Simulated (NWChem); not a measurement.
|  | SMILES | formula | geometry optimised at |
|---|---|---|---|
| A | O[SiH]1[SiH2][SiH2][SiH2]1 | Si4H8O | PBE0/def2-SVP |
| B | C1=CCN=C1 | C4H5N | PBE0/def2-SVP |
| C | [SiH2]1[Si@H]([SiH3])O[SiH2]1 | Si4H8O | PBE0/def2-SVP |
| D | O1[SiH2][SiH2][SiH2][SiH2]1 | Si4H8O | PBE0/def2-SVP |

Task: Rank by solvation free energy in water, lowest first, as NWChem gives it at PBE0/def2-SVP with SMD on gas-phase geometries. Flexible species stand in one conformer each, which need not be the lowest.

Result: B (-7.2 kcal/mol), A (-0.8 kcal/mol), C (2.0 kcal/mol), D (2.8 kcal/mol)
